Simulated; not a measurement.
## Nudged elastic band run: BrGaH$_{5}$N

input.yaml

```yaml
crystal:
  periodic: [false, false, false]
  atoms:
    - { symbol: Ga, position_ang: [-0.046343, 0.49347, 0.035068] }
    - { symbol: "N", position_ang: [0.011292, 0.192079, 2.159051] }
    - { symbol: H, position_ang: [-0.92905, 0.292578, 2.536581] }
    - { symbol: H, position_ang: [0.382167, -0.706359, 2.46329] }
    - { symbol: H, position_ang: [1.473516, 0.377587, -0.340725] }
    - { symbol: H, position_ang: [-1.183312, -0.499403, -0.397085] }
    - { symbol: Br, position_ang: [-0.796784, 2.753272, 0.242905] }
    - { symbol: H, position_ang: [0.579015, 0.928575, 2.574116] }
basis:
  gaussian: { orbitals: def2-mTZVP }
hamiltonian:
  xc: b3lyp
  dispersion: d4
neb:
  order_check: false
  images: 7
  f_tol: 0.03
  max_iterations: 60
  final_atoms:
    - { symbol: Ga, position_ang: [-0.07577198, 0.49063272, 0.0362878] }
    - { symbol: "N", position_ang: [-0.01400334, 0.17872921, 2.1681498] }
    - { symbol: H, position_ang: [-0.75431649, -0.42882363, 2.5117523] }
    - { symbol: H, position_ang: [0.87474246, -0.19021337, 2.4986738] }
    - { symbol: H, position_ang: [1.38418829, 0.09805951, -0.38708947] }
    - { symbol: H, position_ang: [-1.39004079, -0.27150346, -0.35975797] }
    - { symbol: Br, position_ang: [-0.38906686, 2.85549719, 0.22043657] }
    - { symbol: H, position_ang: [-0.14523028, 1.09942084, 2.58474816] }
  initial_path:
    images:
      - { positions_ang: [[-0.046343, 0.49347, 0.035068], [0.011292, 0.192079, 2.159051], [-0.92905, 0.292578, 2.536581], [0.382167, -0.706359, 2.46329], [1.473516, 0.377587, -0.340725], [-1.183312, -0.499403, -0.397085], [-0.796784, 2.753272, 0.242905], [0.579015, 0.928575, 2.574116]] }
      - { positions_ang: [[-0.02179086, 0.37372071, 0.0258314], [1.774e-05, 0.14114404, 2.18837865], [-0.92809456, 0.1434517, 2.59491013], [0.49107248, -0.46265534, 2.55796937], [1.46508553, 0.29485157, -0.43927484], [-1.20675165, -0.37447826, -0.50721889], [-0.68882744, 2.70420478, 0.39967259], [0.37978976, 1.0115598, 2.45293258]] }
      - { positions_ang: [[0.00276127, 0.25397142, 0.0165948], [-0.01125651, 0.09020908, 2.21770631], [-0.92713913, -0.00567459, 2.65323926], [0.59997795, -0.21895168, 2.65264873], [1.45665506, 0.21211614, -0.53782467], [-1.23019129, -0.24955353, -0.61735278], [-0.58087088, 2.65513757, 0.55644019], [0.18056453, 1.0945446, 2.33174916]] }
      - { positions_ang: [[0.02731341, 0.13422213, 0.0073582], [-0.02253077, 0.03927412, 2.24703396], [-0.92618369, -0.15480089, 2.7115684], [0.70888343, 0.02475198, 2.7473281], [1.44822459, 0.12938071, -0.63637451], [-1.25363094, -0.12462879, -0.72748666], [-0.47291432, 2.60607035, 0.71320778], [-0.01866071, 1.17752939, 2.21056574]] }
      - { positions_ang: [[0.05186554, 0.01447283, -0.00187841], [-0.03380502, -0.01166084, 2.27636161], [-0.92522825, -0.30392718, 2.76989753], [0.81778891, 0.26845564, 2.84200746], [1.43979413, 0.04664528, -0.73492434], [-1.27707059, 0.00029594, -0.83762055], [-0.36495776, 2.55700314, 0.86997537], [-0.21788595, 1.26051419, 2.08938232]] }
      - { positions_ang: [[0.01995616, 0.13351281, 0.00766315], [-0.0288546, 0.03593667, 2.24930866], [-0.88250031, -0.3351513, 2.70536122], [0.83202729, 0.15378839, 2.75617405], [1.42589267, 0.05949884, -0.64796562], [-1.30531314, -0.06765391, -0.71815491], [-0.37098504, 2.63162665, 0.70759067], [-0.19972203, 1.22024085, 2.21322378]] }
      - { positions_ang: [[-0.01195322, 0.25255278, 0.0172047], [-0.02390418, 0.08353418, 2.22225571], [-0.83977237, -0.36637541, 2.64082491], [0.84626568, 0.03912113, 2.67034063], [1.41199121, 0.0723524, -0.5610069], [-1.33355569, -0.13560376, -0.59868926], [-0.37701231, 2.70625016, 0.54520597], [-0.18155812, 1.17996751, 2.33706524]] }
      - { positions_ang: [[-0.0438626, 0.37159275, 0.02674625], [-0.01895376, 0.1311317, 2.19520275], [-0.79704443, -0.39759952, 2.57628861], [0.86050407, -0.07554612, 2.58450722], [1.39808975, 0.08520595, -0.47404818], [-1.36179824, -0.20355361, -0.47922361], [-0.38303959, 2.78087368, 0.38282127], [-0.1633942, 1.13969417, 2.4609067]] }
      - { positions_ang: [[-0.07577198, 0.49063272, 0.0362878], [-0.01400334, 0.17872921, 2.1681498], [-0.75431649, -0.42882363, 2.5117523], [0.87474246, -0.19021337, 2.4986738], [1.38418829, 0.09805951, -0.38708947], [-1.39004079, -0.27150346, -0.35975797], [-0.38906686, 2.85549719, 0.22043657], [-0.14523028, 1.09942084, 2.58474816]] }
```

Command:

```bash
$ dft run input.yaml --threads 2 --pin off --max-ram 3072MiB --backend cpu --events-out ev --progress --plain --runs-dir out
```

Output, in part (warnings, iteration lines, the closing report on the highest movable image, with atoms numbered from 0):

```
NEB end point (image 0): max|allowed force component| = 2.691e-2 eV/Å (the criterion of neb.relax_end_points is 1.000e-2)
NEB end point (image 8): max|allowed force component| = 1.713e-2 eV/Å (the criterion of neb.relax_end_points is 1.000e-2)
NEB iter   1: max|band force component| = 1.314e1 eV/Å  barrier→ = 2.2251 eV  barrier← = 2.2149 eV  Δτ_max = 0.2000 Å  (222 SCF iters)
NEB iter   2: max|band force component| = 2.964e0 eV/Å  barrier→ = 1.2239 eV  barrier← = 1.2136 eV  Δτ_max = 0.1971 Å  (198 SCF iters)
NEB iter   3: max|band force component| = 8.563e0 eV/Å  barrier→ = 1.1742 eV  barrier← = 1.1640 eV  Δτ_max = 0.0994 Å  (193 SCF iters)
NEB iter   4: max|band force component| = 4.922e0 eV/Å  barrier→ = 0.6278 eV  barrier← = 0.6176 eV  Δτ_max = 0.1933 Å  (192 SCF iters)
NEB iter   5: max|band force component| = 1.299e0 eV/Å  barrier→ = 0.2112 eV  barrier← = 0.2010 eV  Δτ_max = 0.1778 Å  (191 SCF iters)
NEB iter   6: max|band force component| = 1.661e0 eV/Å  barrier→ = 0.1092 eV  barrier← = 0.0990 eV  Δτ_max = 0.1743 Å  (179 SCF iters)
NEB iter   7: max|band force component| = 2.261e0 eV/Å  barrier→ = 0.0839 eV  barrier← = 0.0737 eV  Δτ_max = 0.1983 Å  (186 SCF iters)
NEB iter   8: max|band force component| = 1.496e0 eV/Å  barrier→ = 0.0787 eV  barrier← = 0.0684 eV  Δτ_max = 0.1950 Å  (183 SCF iters)
NEB iter   9: max|band force component| = 5.357e-1 eV/Å  barrier→ = 0.0504 eV  barrier← = 0.0402 eV  Δτ_max = 0.1981 Å  (181 SCF iters)
NEB iter  10: max|band force component| = 2.530e-1 eV/Å  barrier→ = 0.0141 eV  barrier← = 0.0039 eV  CI = image 4  Δτ_max = 0.1219 Å  (182 SCF iters)
NEB iter  11: max|band force component| = 1.692e-1 eV/Å  barrier→ = 0.0128 eV  barrier← = 0.0026 eV  CI = image 4  Δτ_max = 0.0496 Å  (181 SCF iters)
NEB iter  12: max|band force component| = 2.847e-1 eV/Å  barrier→ = 0.0100 eV  barrier← = -0.0002 eV  CI = image 7  Δτ_max = 0.0913 Å  (175 SCF iters)
NEB iter  13: max|band force component| = 9.721e-2 eV/Å  barrier→ = 0.0101 eV  barrier← = -0.0001 eV  CI = image 7  Δτ_max = 0.0141 Å  (179 SCF iters)
NEB iter  14: max|band force component| = 5.542e-2 eV/Å  barrier→ = 0.0101 eV  barrier← = -0.0001 eV  CI = image 7  Δτ_max = 0.0082 Å  (146 SCF iters)
NEB iter  15: max|band force component| = 1.209e-2 eV/Å  barrier→ = 0.0101 eV  barrier← = -0.0001 eV  CI = image 7  Δτ_max = 0.0000 Å  (317 SCF iters)
Total energy: -124000.97417023 eV, -4556.9517498767 hartree
Atom 0 at    -0.052597     0.489291     0.036387 Å, force     0.000904    -0.002026    -0.000479 eV/Å
Atom 1 at    -0.032917     0.180476     2.168752 Å, force     0.001206    -0.003416     0.007041 eV/Å
Atom 2 at    -0.801193    -0.399434     2.497942 Å, force     0.000395     0.002893    -0.002366 eV/Å
Atom 3 at     0.835906    -0.222108     2.512306 Å, force    -0.001675     0.001325    -0.003131 eV/Å
Atom 4 at     1.419356     0.110976    -0.356111 Å, force    -0.000452     0.000061     0.000073 eV/Å
Atom 5 at    -1.351184    -0.283029    -0.389090 Å, force     0.000699     0.000871     0.000304 eV/Å
Atom 6 at    -0.389516     2.851112     0.217944 Å, force    -0.001044     0.001150    -0.000149 eV/Å
Atom 7 at    -0.137354     1.104514     2.585070 Å, force    -0.000033    -0.000858    -0.001293 eV/Å
Dipole moment:     0.098635    -0.781094     1.013743 e Å
```

The forces met the threshold. The highest image is an end point: on this band no image between the ends rises above it. A vibrational analysis next to that end finds imaginary modes (62i cm⁻¹), so it isn't a minimum.

Final band:

| image | path coordinate (Å) | energy (eV) |
| --- | --- | --- |
| 0 | 0.00 | 0.000 |
| 1 | 0.20 | 0.001 |
| 2 | 0.39 | 0.003 |
| 3 | 0.59 | 0.005 |
| 4 | 0.78 | 0.007 |
| 5 | 0.98 | 0.008 |
| 6 | 1.17 | 0.010 |
| 7 | 1.37 | 0.010 |
| 8 | 1.44 | 0.010 |

Time of the run: 6 min on 2 threads of Arm Neoverse V1, on a shared host, peak memory 0.25 GiB.
